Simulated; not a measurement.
U XLV, configuration [Kr] 4d10 4f2.

Method: non-relativistic Kohn-Sham, PBE, spin-polarised, spherical densities, point nucleus; open shells are filled with parallel spins first (spin-orbit coupling, left out, can overturn this in heavy ions); relativity is left out, which matters for an element this heavy; computed with a radial shooting solver on a logarithmic mesh with Libxc functionals.

Energy parts (eV):
total: -665627.98
kinetic: 665548.95
electron-nucleus: -1481137.59
Hartree: 159642.51
exchange-correlation: -9681.85

Orbitals (lengths in bohr, moments of r in powers of bohr; <r^-3> diverges for s and p1/2; r(90%) holds 90 % of the orbital's charge):
| orbital | occ. | eigenvalue (eV) | <r^-3> | r(90%) |
|---|---|---|---|---|
| 1s up | 1 | -102362.2 | - | 0.0292 |
| 1s down | 1 | -102362.2 | - | 0.0292 |
| 2s up | 1 | -19330.12 | - | 0.105 |
| 2s down | 1 | -19329.83 | - | 0.105 |
| 2p up | 3 | -18762.38 | 28130 | 0.0935 |
| 2p down | 3 | -18762.21 | 28130 | 0.0935 |
| 3s up | 1 | -6262.195 | - | 0.247 |
| 3s down | 1 | -6257.337 | - | 0.247 |
| 3p up | 3 | -5990.674 | 6480 | 0.239 |
| 3p down | 3 | -5986.309 | 6487 | 0.239 |
| 3d up | 5 | -5486.318 | 1173 | 0.214 |
| 3d down | 5 | -5483.262 | 1175 | 0.214 |
| 4s up | 1 | -2766.978 | - | 0.481 |
| 4s down | 1 | -2762.972 | - | 0.482 |
| 4p up | 3 | -2641.645 | 1993 | 0.481 |
| 4p down | 3 | -2637.550 | 1987 | 0.481 |
| 4d up | 5 | -2413.872 | 345.5 | 0.475 |
| 4d down | 5 | -2409.421 | 344.3 | 0.475 |
| 4f up | 2 | -2121.266 | 95.65 | 0.443 |
| 4f down | 0 | -2115.663 | 95.49 | 0.444 |

The highest occupied level is 4f up at -2121.3 eV. Summed over all electrons, <r^2> = 2.958 bohr^2, which gives a Langevin (diamagnetic) susceptibility term of -2.34 x 10^-6 cm^3/mol. The density falls to 0.001 e/bohr^3 at r = 0.94 bohr.

Cost: the calculation behind this took 0.15 s on one thread (processor not recorded).
